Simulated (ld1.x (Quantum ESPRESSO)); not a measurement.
## Logarithmic derivatives: iron (Fe), TM

Fe (Z = 26), norm-conserving Troullier–Martins (Kleinman–Bylander form), made with ld1.x (Quantum ESPRESSO) 7.5 (BP86, scalar-relativistic). Core [Ar], reference 3d5 4s0 4p0 (charge +3). Waves: 4p (bound, empty): rc 2.45 bohr; 3d (bound): rc 1.30 bohr; 4s (bound, empty): rc 1.65 bohr. Local part: the s channel. Core correction: none.

The phase is arctan(r·u′/u) with u = r·R(r), unwrapped; energies in Ry, scanned from -5 to 5 Ry. A pole is an energy at which the radial function vanishes at the test radius. The pseudo phase is shifted by a multiple of π to meet the all-electron one at the reference energy, and phase errors are pseudo minus all-electron; the curves can meet again beyond the range given. Levels narrower than the energy grid can be missing from the lists of poles.

Question: For each channel, where are the poles, and over which energies does the pseudopotential scatter like the atom?

Answer:

```tsv
channel	radius (bohr)	reference energy (Ry)	poles, all-electron	poles, pseudo	unbroken range about the reference energy with phases within 0.05 rad	phase error 1 Ry above the reference energy (rad)
s	2.65	-2.27	-1.01	-1.09, 2.18	below -0.2	-0.009
p	2.65	-1.74	-0.03	0.04	below 1.8	+0.004
d	2.65	-3.18	-3.12, 1.64	-3.12, 2.91	below -1.6	+0.017
```

Phases in the s channel:

| E (Ry) | all-electron | pseudo |
| --- | --- | --- |
| -5.00 | 1.314 | 1.312 |
| -4.48 | 1.274 | 1.271 |
| -3.96 | 1.207 | 1.204 |
| -3.44 | 1.072 | 1.067 |
| -2.92 | 0.662 | 0.654 |
| -2.40 | -0.691 | -0.691 |
| -1.88 | -1.322 | -1.325 |
| -1.36 | -1.505 | -1.513 |
| -0.84 | -1.596 | -1.614 |
| -0.32 | -1.661 | -1.699 |
| 0.20 | -1.719 | -1.821 |
| 0.72 | -1.788 | -2.260 |
| 1.24 | -1.887 | -4.280 |
| 1.76 | -2.076 | -4.622 |
| 2.28 | -2.587 | -4.729 |
| 2.80 | -3.696 | -4.800 |
| 3.32 | -4.249 | -4.871 |
| 3.84 | -4.444 | -4.970 |
| 4.36 | -4.540 | -5.164 |
| 4.88 | -4.597 | -5.767 |

Cost: the calculation behind this needed 2.4 s of wall time on one thread (processor not recorded).
